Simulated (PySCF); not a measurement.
Problem. What does the PBE0-D3(BJ)/def2-TZVP structure of `OC1=CC=CC=C1F` look like in three dimensions?

Solution. 
Z-matrix in Å and degrees, rows numbered from 1:
```
O 
C   1  1.3504
C   2  1.3869  1  120.24
C   3  1.3864  2  120.06  1  -179.95
C   4  1.3871  3  120.77  2     0.01
C   5  1.3883  4  119.72  3    -0.03
C   6  1.3753  5  118.74  4     0.01
F   7  1.3497  2  116.98  1    -0.08
H   1  0.9633  2  108.61  3   179.59
H   3  1.0832  2  118.46  1     0.00
H   4  1.0833  3  119.28  2  -180.00
H   5  1.0826  4  120.50  3   179.95
H   6  1.0831  5  122.03  4  -179.98
```

H9 on O1 lies 2.20 Å from F8, 4 bonds away (angle at H 112°; Bondi radii sum to 2.67 Å). The 6-membered ring C2–C3–C4–C5–C6–C7 has internal angles of 118.2° to 122.5°; it is planar, 0.00 Å rms from its mean plane, widest ring torsion 0°. The 8 heavy atoms lie in one plane (0.001 Å rms). O1 (phenol-type oxygen) is bent (angle 108.6°).

Computed, not measured: PySCF 2.14.0, PBE0-D3(BJ)/def2-TZVP geometry optimisation, gas phase.

Point group: Cs (every atom within 0.08 Å of its image). Stationary, but not proved a minimum. The numbers are those of one conformer (H–O1–C2–C3 180°).

The PBE0-D3(BJ)/def2-TZVP geometry optimisation behind this (13 atoms in its input) took 5.8 min of wall time on one thread of Arm Neoverse V1, with a peak memory of 1.5 GiB. The host was shared with other jobs, which can slow a run.
